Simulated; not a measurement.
These are the eigenvalues of the occupied orbitals of an atom or ion with whole-number occupations (Ry). Method: scalar-relativistic Kohn-Sham, LDA (Slater exchange, Perdew-Wang correlation), spin-unpolarised, spherical densities, point nucleus; computed with a radial shooting solver on a logarithmic mesh with Libxc functionals.

1s: -14976.11
2s: -3079.158
2p: -2257.566
3s: -828.2538
3p: -610.2927
3d: -487.8506
4s: -238.7969
4p: -168.5864
4d: -122.0754
4f: -79.51725
5s: -63.29068
5p: -39.81663
5d: -22.74860
6s: -12.15436
5f: -7.22702
6p: -5.70872
6d: -1.26805
7s: -1.17932
7p: -0.25263

Which element is it, and in what charge state? The configuration may be excited.

Answer. Z = 114, flerovium, charge 0: Fl in [Rn] 5f14 6d10 7s2 7p2. The list shows which subshells hold electrons but not how many an open one holds; the 1s level, -7488.1 hartree, gives Z - s = 122.4 by -(Z - s)^2/2, which with screening and relativity narrows Z to a few neighbours, and the depths of the outer levels then fix element, charge and occupations together.

Timing: the run behind this took 0.3 s on one thread (processor not recorded).
